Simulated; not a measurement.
Reactions of CH7NSi (`CN[SiH3]`).

Computed with an electronic-structure code on PBE0-D4/def2-TZVP structures; ΔE is electronic, products minus reactants. CBS: MP2 limit from def2 TZ/QZ plus the TZ coupled-cluster correction, frozen cores. This one scheme is used for every species. DFT in def2-TZVPP. B3LYP here is the variant with VWN-RPA as its local correlation; programs differ in this. def2 core potentials past Kr. For Br, Ga, Sb outer-core shells are correlated without core-valence functions, which leaves a few kJ/mol of doubt a bond. Scalar relativity is left out up to krypton. Each species was taken in one conformer, which may not be the lowest.

```json
{"reaction": "`CN[SiH3]` + `[CH3][AlH][SiH3]` → `[SiH3][CH2][AlH][SiH3]` + CH₃NH₂", "CCSD(T)/CBS(def2) (kcal/mol)": "8.5"}
{"reaction": "`CN[SiH3]` + `OB(F)Br` → `COB(F)Br` + `N[SiH3]`", "CCSD(T)/CBS(def2) (kcal/mol)": "?"}
{"reaction": "`CN[SiH3]` + `[NH2][SbH][OH]` → `[OH][SbH][NH][SiH3]` + CH₃NH₂", "CCSD(T)/CBS(def2) (kcal/mol)": "-4.4"}
{"reaction": "`CN[SiH3]` + `C[SiH2][SiH2]F` → `C[SiH2][SiH](F)[SiH3]` + CH₃NH₂", "CCSD(T)/CBS(def2) (kcal/mol)": "?"}
{"reaction": "`CN[SiH3]` + `BN[SiH2]OC` → `BN[SiH2]NC` + `CO[SiH3]`", "CCSD(T)/CBS(def2) (kcal/mol)": "-0.9"}
{"reaction": "`CN[SiH3]` + `CNCS` → `CNCSC` + `N[SiH3]`", "CCSD(T)/CBS(def2) (kcal/mol)": "-10.5"}
{"reaction": "`CN[SiH3]` + `C[O][Ga]([OH])[Br]` → `C[O][Ga]([Br])[O][SiH3]` + CH₃NH₂", "CCSD(T)/CBS(def2) (kcal/mol)": "-13.0"}
{"reaction": "`CN[SiH3]` + `N[SiH](N)N` → `N[SiH](N)N[SiH3]` + CH₃NH₂", "CCSD(T)/CBS(def2) (kcal/mol)": "-2.7"}
{"reaction": "`CN[SiH3]` + CH₃OH → `CO[SiH3]` + CH₃NH₂", "CCSD(T)/CBS(def2) (kcal/mol)": "?"}
```

(1) Fill in the missing values. (Best estimate.)

Largest T1 diagnostic: 0.014, for `[NH2][SbH][OH]`.

## Answers

(1) The calculation gave: `CN[SiH3]` + `OB(F)Br` → `COB(F)Br` + `N[SiH3]`: +2.7 kcal/mol; `CN[SiH3]` + `C[SiH2][SiH2]F` → `C[SiH2][SiH](F)[SiH3]` + CH₃NH₂: +10.6 kcal/mol; `CN[SiH3]` + CH₃OH → `CO[SiH3]` + CH₃NH₂: -10.2 kcal/mol.

Wall-clock times of runs on species here (5 to 14 atoms): PBE0-D4/def2-TZVPP single point (21 runs), 0.6 to 11 s each on 2 to 4 threads, plus one NVIDIA H100 GPU for 2 of the runs; PBE0-D4/def2-TZVP vibrational analysis (13 runs), 15 s to 9.2 min each on 2 to 4 threads, plus one NVIDIA H100 GPU for one of the runs. They ran on various AMD EPYC and Arm Neoverse processors (where recorded). Some hosts and some GPUs were shared with other jobs. The program was a development build.
